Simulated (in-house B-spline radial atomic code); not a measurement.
**Binding energies in Pa**

NIST's tabulated ground configuration is [Rn] 5f2 6d1 7s2; each binding energy is the energy of the ion with one electron taken from that subshell, relaxed, less that of the parent. All numbers are computed (Dirac-Hartree-Fock, average of configuration; Fermi nucleus of rms radius 5.69952 fm) with a radial B-spline atomic code at the basis-set limit, not measured. Energies include first-order Breit, QED and recoil terms.

| subshell | X-ray name | binding energy (eV) | -ε (eV) | relaxation (eV) |
| --- | --- | --- | --- | --- |
| 1s | K | 112598 | 113411.6 | 105.0 |
| 2s | L1 | 21119 | 21279.8 | 63.5 |
| 2p1/2 | L2 | 20318 | 20484.3 | 69.2 |
| 2p3/2 | L3 | 16735.4 | 16854.6 | 63.4 |
| 3s | M1 | 5377.1 | 5434.2 | 36.5 |
| 3p1/2 | M2 | 5015.9 | 5073.8 | 38.1 |
| 3p3/2 | M3 | 4185.5 | 4231.2 | 34.9 |
| 4p3/2 | N3 | 1017 | 1035.1 | 16.0 |
| 5s | O1 | 317.6 | 326.5 | 7.8 |
| 5p1/2 | O2 | 253 | 261.4 | 7.5 |
| 5p3/2 | O3 | 203.1 | 210.1 | 6.7 |
| 6s | P1 | 53.04 | 55.79 | 2.56 |
| 6p1/2 | P2 | 32.54 | 34.96 | 2.31 |
| 6p3/2 | P3 | 24.11 | 25.98 | 1.85 |
| 7s | - | 5.15 | 5.41 | 0.25 |
| 5f | - | 4.83 | 7.61 | 2.91 |
| 6d | - | 4.49 | 5.06 | 0.59 |

Relaxation = -ε minus the binding energy without Breit, QED and recoil terms.

Emission lines follow as differences of binding energies, with λ = 12398.42 eV·Å / E:

```
 line       holes  energy (eV)  wavelength (Å)
 K-L3  1s → 2p3/2      95862.9         0.12933
 K-L2  1s → 2p1/2      92280.3         0.13436
 K-M3  1s → 3p3/2     108412.8         0.11436
L1-M3  2s → 3p3/2      16933.5         0.73218
L3-M1  2p3/2 → 3s      11358.3          1.0916
```

Problem. What screening constant σ does Moseley's law, E = (3/4)·13.6057 eV·(Z - σ)², need for K-L3?

Solution. σ = -5.92.

Moseley's non-relativistic formula needs a falling, then negative, screening constant for heavy elements, because relativity binds the 1s electron more strongly than the formula allows.

Problem. What does it cost to remove both a 3s and a 3p3/2 electron?

Solution. 9634.8 eV, which is 72.19 eV more than the two single binding energies together.

Problem. What does it cost to remove both a 5p1/2 and a 6s electron?

Solution. 318.67 eV, which is 12.61 eV more than the two single binding energies together.

Problem. What does it cost to remove both a 5p3/2 and a 6s electron?

Solution. 268.67 eV, which is 12.51 eV more than the two single binding energies together.

Run times: 41 timed runs behind this needed 2.4 to 4.4 s of wall time each (median 3.8 s), on one thread (processor not recorded).
